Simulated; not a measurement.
Question: Charge is removed step by step from the 4p3/2 level of the tellurium ion Te+, starting from [Ar] 3d10 4s2 4p(1/2: 2, 3/2: 4) 4d10 5s2 5p3. Level of theory: Dirac Kohn-Sham, LDA (Slater exchange, Perdew-Wang correlation), spin-unpolarised, spherical densities, point nucleus; open shells fill j = l - 1/2 first (a radial shooting solver on a logarithmic mesh with Libxc functionals). At the starting occupation the eigenvalue is -119.89 eV. Estimate the energy to remove one whole electron from this level, the eigenvalue at the end, and how far E(n) bends from a straight line.

Answer: Delta-SCF 129.25 eV; final eigenvalue -138.87 eV; the deviation from the straight line is -2.373 eV at 0.5 electron removed, the largest on the grid computed. Slater's transition state (half an electron removed) gives 129.19 eV. Integrating minus the eigenvalue over the occupation (Janak's theorem) gives 129.25 eV. The mean slope of the eigenvalue, de/dn, is 19.0 eV per electron.

Run times: 9 timed runs behind this took 0.18 to 0.19 s of wall time each (median 0.18 s), on one thread (processor not recorded).
